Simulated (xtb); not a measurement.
A geometry relaxed with GFN2-xTB in xtb, charge 0, multiplicity 1:

```xyz
15

C      1.4694    -0.2455     0.4411
C     -0.0004     0.0655     0.1890
C     -0.7800    -1.2049    -0.1227
C     -0.1561     1.0978    -0.9195
S     -0.6495     0.7894     1.7727
H      1.9184    -0.6761    -0.4519
H      2.0108     0.6615     0.7014
H      1.5732    -0.9537     1.2603
H     -1.8316    -0.9836    -0.2969
H     -0.7082    -1.9083     0.7038
H     -0.3757    -1.6773    -1.0165
H      0.2726     0.7152    -1.8444
H     -1.2062     1.3247    -1.0957
H      0.3563     2.0203    -0.6557
H     -1.8929     0.9748     1.3349
```

Problem. Write the SMILES and the bond lengths and angles.

Solution. `CC(C)(C)S`
Bond lengths (Å): C1–C2 1.523, C1–H6 1.088, C1–H7 1.088, C1–H8 1.088, C2–C3 1.523, C2–C4 1.523, C2–S5 1.858, C3–H9 1.089, C3–H10 1.088, C3–H11 1.089, C4–H12 1.089, C4–H13 1.089, C4–H14 1.088, S5–H15 1.331. Bond angles (°): C2–C1–H6 110.1, C2–C1–H7 110.5, C2–C1–H8 110.5, H6–C1–H7 108.7, H6–C1–H8 108.7, H7–C1–H8 108.4, C1–C2–C3 110.9, C1–C2–C4 110.9, C1–C2–S5 106.0, C3–C2–C4 111.4, C3–C2–S5 108.7, C4–C2–S5 108.7, C2–C3–H9 111.0, C2–C3–H10 110.5, C2–C3–H11 109.9, H9–C3–H10 108.5, H9–C3–H11 108.4, H10–C3–H11 108.6, C2–C4–H12 109.9, C2–C4–H13 111.0, C2–C4–H14 110.5, H12–C4–H13 108.4, H12–C4–H14 108.6, H13–C4–H14 108.5, C2–S5–H15 95.8.
